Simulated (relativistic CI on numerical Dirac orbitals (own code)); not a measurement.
# Radial parameters of Fm VII

Method of calculation: Dirac-Coulomb-Breit CI, KLI orbitals optimised for each configuration, model QED (radiative potential, 1s self-energy scaled to tabulated hydrogen-like ionisation energies), unscaled Slater integrals (own radial code, finite nucleus).

Slater integrals F^k, G^k are unscaled and averaged over j, outside the closed core [Xe] 4f14 5d10; ζ comes from projecting the Hamiltonian with its Breit term on Σ l·s of the shell.

- 5f⁸6s²6p⁶: F^2(5f,5f) = 103800, F^4(5f,5f) = 68660, F^6(5f,5f) = 50749, ζ(5f) = 5080.5 cm⁻¹; <r>(5f) = 0.9712, <r^2>(5f) = 1.104 (bohr units).
- 5f⁹6s²6p⁵: F^2(5f,5f) = 102330, F^4(5f,5f) = 67584, F^6(5f,5f) = 49910, ζ(5f) = 4830.7, F^2(5f,6p) = 69269, G^2(5f,6p) = 41501, G^4(5f,6p) = 31671, ζ(6p) = 102350 cm⁻¹; <r>(5f) = 0.9837, <r^2>(5f) = 1.135, <r>(6p) = 1.429, <r^2>(6p) = 2.283 (bohr units).
- 5f⁷6s²6p⁶7s: F^2(5f,5f) = 106370, F^4(5f,5f) = 70564, F^6(5f,5f) = 52239, ζ(5f) = 5318.1, G^3(5f,7s) = 6610.4 cm⁻¹; <r>(5f) = 0.9508, <r^2>(5f) = 1.054, <r>(7s) = 2.413, <r^2>(7s) = 6.429 (bohr units).

Averages of the first 5 configurations, taken without configuration mixing, which lowers the lowest level and can move excited configurations by several eV; other configurations of the list can lie among them:

```tsv
Configuration	Parity	States	Average energy above the lowest level (eV)
5f⁸6s²6p⁶	even	3003	11.0
5f⁹6s²6p⁵	even	12012	26.0
5f⁷6s²6p⁶7s	odd	6864	45.4
5f⁹6s6p⁶	odd	4004	67.9
5f⁹6p⁶7s	odd	4004	158.1
```

The run behind this needed 3 s (wall time) on one thread (processor not recorded).
